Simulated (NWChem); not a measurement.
# CH$_{7}$AlO; SMILES of its parts CO.[AlH3]

```xyz
10

Al    -0.1074    -1.3069     0.0038
H     -1.0149    -1.2108    -1.3189
H      1.3350    -1.9867    -0.1576
H     -0.8790    -1.3871     1.4020
C     -0.3585     1.7012    -0.0109
O      0.5711     0.5957     0.0837
H      0.1677     2.6352     0.2017
H     -1.1145     1.5194     0.7527
H     -0.8263     1.7290    -0.9990
H      1.3102     0.7181    -0.5350
```
Atoms are numbered in this order, from 1.

All runs: NWChem. Pople sets run with spherical d functions. Coordinates come from a B3LYP/6-31G* (spherical d) optimisation. Total energies compare along this basis series because the functional is fixed.

```json
[
 {"level": "PBE/STO-3G", "basis functions": "26", "energy (Ha)": "-355.1879", "highest occupied level (eV)": "-2.94", "orbital gap (eV)": "7.14", "dipole (D)": "4.78"},
 {"level": "PBE/3-21G", "basis functions": "45", "energy (Ha)": "-357.6694", "highest occupied level (eV)": "-6.08", "orbital gap (eV)": "5.42", "dipole (D)": "5.40"},
 {"level": "PBE/6-31G*", "basis functions": "60", "energy (Ha)": "-359.6302", "highest occupied level (eV)": "-6.09", "orbital gap (eV)": "…", "dipole (D)": "5.13"},
 {"level": "PBE/6-31+G*", "basis functions": "72", "energy (Ha)": "-359.6368", "highest occupied level (eV)": "-6.19", "orbital gap (eV)": "4.73", "dipole (D)": "5.06"},
 {"level": "PBE/6-311G**", "basis functions": "104", "energy (Ha)": "-359.6974", "highest occupied level (eV)": "-6.17", "orbital gap (eV)": "4.97", "dipole (D)": "5.10"},
 {"level": "PBE/6-311++G**", "basis functions": "123", "energy (Ha)": "-359.7008", "highest occupied level (eV)": "-6.21", "orbital gap (eV)": "4.65", "dipole (D)": "4.96"}
]
```

Some entries are withheld; supply them.


- PBE/6-31G*, orbital gap (eV): 5.22
